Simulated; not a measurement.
Results of a calculation; reference values are marked as such.
Ionisation of neutral americium, [Rn] 5f7 7s2, to Am+, [Rn] 5f7 7s1, under several functionals. Scalar-relativistic Kohn-Sham, spin-polarised, spherical densities, finite nucleus; open shells are filled with parallel spins first (spin-orbit coupling, left out, can overturn this in heavy ions); a radial shooting solver on a logarithmic mesh with Libxc functionals. The NIST Atomic Spectra Database gives 5.974 eV (measured). Rank these functionals by the error of their Delta-SCF ionisation energy: LDA (Slater exchange, Perdew-Zunger correlation); B86b exchange with PBE correlation; exchange-only LDA; XLYP; RPBE; LDA (Slater exchange, Perdew-Wang correlation); PBEsol; MS2 meta-GGA.

Answer. From best to worst: XLYP 5.987 eV (+0.013); LDA (Slater exchange, Perdew-Wang correlation) 6.118 eV (+0.144); B86b exchange with PBE correlation 5.825 eV (-0.149); PBEsol 5.807 eV (-0.167); LDA (Slater exchange, Perdew-Zunger correlation) 6.146 eV (+0.173); RPBE 5.755 eV (-0.219); MS2 meta-GGA 5.592 eV (-0.382); exchange-only LDA 4.967 eV (-1.007). Open shells are spherical and high-spin; term and fine-structure splittings are not resolved. Spin-orbit splitting is averaged out at the scalar-relativistic level.

Timing: 16 timed runs behind this took 0.35 to 0.58 s of wall time each (median 0.39 s), on one thread (processor not recorded).
